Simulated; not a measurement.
Neutral berkelium, 97 electrons, occupied as [Rn] 5f(5/2: 6, 7/2: 3) 7s2.

Calculated with a radial shooting solver on a logarithmic mesh with Libxc functionals: Dirac Kohn-Sham, relativistic LDA (MacDonald-Vosko exchange, VWN5 correlation), spin-unpolarised, spherical densities, finite nucleus; Fermi nuclear charge, rms radius 5.82 fm (estimated from 0.836 A^(1/3) + 0.57 fm).

Energy parts (eV):
part                       energy
total                  -873514.07
kinetic                1095636.03
electron-nucleus      -2281377.46
Hartree                 323916.29
exchange-correlation    -11688.93

Orbitals (lengths in bohr, moments of r in powers of bohr; r(90%) holds 90 % of the orbital's charge):
orbital  occ.  eigenvalue (eV)  r(90%)      <r^2>  small-component weight
1s1/2       2        -130629.7  0.0236  0.0002273                1.43e-01
2s1/2       2        -24920.70  0.0831   0.003315                3.41e-02
2p1/2       2        -24112.12  0.0716   0.002253                3.43e-02
2p3/2       4        -19199.42  0.0860   0.003409                2.84e-02
3s1/2       2        -6400.642   0.202    0.02145                1.18e-02
3p1/2       2        -6024.375   0.194    0.01913                1.18e-02
3p3/2       4        -4875.068   0.220    0.02516                1.00e-02
3d3/2       4        -4278.527   0.196    0.01872                9.95e-03
3d5/2       6        -4051.036   0.204    0.02031                9.52e-03
4s1/2       2        -1678.542   0.422    0.09828                4.38e-03
4p1/2       2        -1504.544   0.423    0.09719                4.29e-03
4p3/2       4        -1196.438   0.476     0.1235                3.61e-03
4d3/2       4        -919.3159   0.479     0.1209                3.40e-03
4d5/2       6        -863.3738   0.495     0.1290                3.24e-03
4f5/2       6        -496.4151   0.492     0.1187                2.90e-03
4f7/2       8        -481.1229   0.499     0.1225                2.84e-03
5s1/2       2        -380.2576   0.851     0.4074                1.49e-03
5p1/2       2        -309.4864   0.886     0.4364                1.39e-03
5p3/2       4        -231.4475    1.00     0.5558                1.14e-03
5d3/2       4        -127.3736    1.13     0.6825                9.33e-04
5d5/2       6        -115.6965    1.17     0.7330                8.77e-04
6s1/2       2         -53.6766    1.91      2.002                3.56e-04
6p1/2       2         -32.9693    2.17      2.530                2.82e-04
6p3/2       4         -21.0123    2.60      3.577                1.99e-04
5f5/2       6          -4.3875    2.01      1.921                4.27e-04
7s1/2       2          -4.1105    5.86      17.80                3.57e-05
5f7/2       3          -2.9391    2.13      2.151                4.00e-04

The highest occupied level is 5f7/2 at -2.939 eV. For comparison, the ionisation energy in NIST's Atomic Spectra Database is 6.198 eV (measured). In exact Kohn-Sham theory the highest level is minus the ionisation energy, but local and semilocal functionals leave it too shallow, through self-interaction and a potential that decays too fast; potentials with the right tail come closer. Summed over all electrons, <r^2> = 92.24 bohr^2, which gives a Langevin (diamagnetic) susceptibility term of -73.1 x 10^-6 cm^3/mol.

Beside tabulated values, note that spin-unpolarised runs miss the spin-polarisation part of the exchange energy of open shells.

Cost: the run behind this took 3.7 s of wall time on one thread (processor not recorded).
